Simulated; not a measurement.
C2H3FSi (`F[SiH]1C=C1`). Charge 0, multiplicity 1.

```xyz
7

F    -0.485    1.851    1.130
Si    0.331    0.800    0.249
C     0.021   -0.951    0.329
C    -0.476   -0.396   -0.793
H     1.634    1.432   -0.015
H     0.014   -1.955    0.738
H    -1.037   -0.781   -1.637
```

(1) What are the harmonic wavenumbers in cm⁻¹ at PBE0-D4/def2-TZVP (finite differences of forces, unscaled)? (An estimate is asked.)

(2) Is this a minimum?

(3) Give the ideal-gas thermochemistry at 298.15 K and 1 bar (rigid rotor, harmonic oscillator; point group Cs, symmetry number 1).

(4) And at 400, 500, 600, 800 and 1000 K?

## Answers

(1) The calculation gave: 281, 295, 627, 676, 752, 772, 853, 930, 979, 1013, 1173, 1513, 2289, 3191, 3211.

(2) Yes, all 15 modes are real.

(3) Zero-point energy 111.0 kJ/mol; H(298) − E = 124.9 kJ/mol; entropy 284.0 J/(mol·K), of which translation 162.6, rotation 101.7, vibration 19.8; G(298) − E = 40.2 kJ/mol.

(4) 
```
T (K)  H − E (kJ/mol)  S (J/mol/K)  G − E (kJ/mol)
  400           132.9        306.9            10.1
  500           142.1        327.4           -21.6
  600           152.3        346.0           -55.3
  800           175.0        378.6          -127.8
 1000           199.8        406.2          -206.4
```

Wall times of runs on this molecule (7 atoms): PBE0-D4/def2-TZVP relaxation, 10 s; PBE0-D4/def2-TZVP vibrational analysis, 44 s. They ran on 2 threads of Intel Xeon 6975P-C. The hosts were shared, so the times are rough. The program was a development build.
